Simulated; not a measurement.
Valence configurations of Po II. Method: scalar-relativistic Kohn-Sham, PBE, spin-polarised, spherical densities, finite nucleus; open shells are filled with parallel spins first (spin-orbit coupling, left out, can overturn this in heavy ions); Fermi nuclear charge, rms radius 5.5628 fm; computed with a radial shooting solver on a logarithmic mesh with Libxc functionals. Energies are relative to [Hg] 6p3; eigenvalues in eV for spin up.

| valence | E (eV) | moment (Bohr magnetons) | e(4f) | e(5d) | e(6p) | e(6s) |
|---|---|---|---|---|---|---|
| [Hg] 6p3 | 0.000 | 3 | -181.59 | -41.776 | -13.774 | -25.650 |
| [Xe] 4f13 5d10 6s2 6p4 | 179.11 | 3 | -203.56 | -48.727 | -14.997 | -27.972 |
| [Xe] 4f13 5d10 6s1 6p5 | 192.28 | 3 | -205.32 | -50.392 | -15.684 | -29.050 |
| [Xe] 4f14 5d10 6s1.5 6p3.5 | 6.087 | 3 | -182.51 | -42.651 | -14.144 | -26.226 |
| [Xe] 4f12 5d10 6s2 6p5 | 377.12 | 3 | -226.08 | -55.810 | -16.139 | -30.198 |
| [Xe] 4f14 5d9.5 6s1.5 6p4 | 21.473 | 3 | -185.91 | -45.246 | -14.717 | -27.291 |
| [Xe] 4f12 5d9 6s2 6p6 | 418.51 | 3 | -233.14 | -61.067 | -17.151 | -32.153 |
| [Xe] 4f12 5d10 6s1 6p6 | 391.26 | 3 | -227.79 | -57.410 | -16.791 | -31.221 |
| [Xe] 4f14 5d10 6s1 6p4 | 12.210 | 3 | -183.42 | -43.516 | -14.509 | -26.794 |

NIST lists [Hg] 6p3 as the ground configuration; this level of theory agrees among the configurations tried. The energies are those of spherical high-spin densities, not of single terms.

Run times: 9 timed runs behind this took 0.38 to 0.39 s of wall time each (median 0.38 s), on one thread (processor not recorded).
